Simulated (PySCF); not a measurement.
Delta-SCF ions had no search for a lower state. 

Z-matrix (Å, degrees):
```
Si
H 1 1.4866
H 1 1.4872 2 107.63
C 1 1.8897 2 110.08 3 119.42
H 4 1.0955 1 108.40 2 58.05
H 4 1.0958 5 106.13 1 115.70
C 4 1.5354 5 110.14 6 119.13
H 7 1.0931 4 111.27 5 -59.55
H 7 1.0932 8 107.70 4 122.18
H 7 1.0932 8 107.62 9 115.54
Si 1 2.3464 2 108.86 3 -117.70
H 11 1.4840 1 111.02 2 55.54
H 11 1.4848 12 108.09 1 -122.12
H 11 1.4854 12 108.24 13 -116.54
```
Charge 0, spin multiplicity 1.

Predict the LUMO, S1 oscillator strength, total energy, vertical ionisation energy (Delta-SCF) and HOMO–LUMO gap from TPSSh-D3(BJ)/def2-TZVP (PySCF 2.14.0).


```yaml
LUMO: -0.15 eV
S1 oscillator strength: 0.046
total_energy: -661.3257 Ha
vertical ionisation energy (Delta-SCF): 9.77 eV
HOMO–LUMO gap: 7.27 eV
```
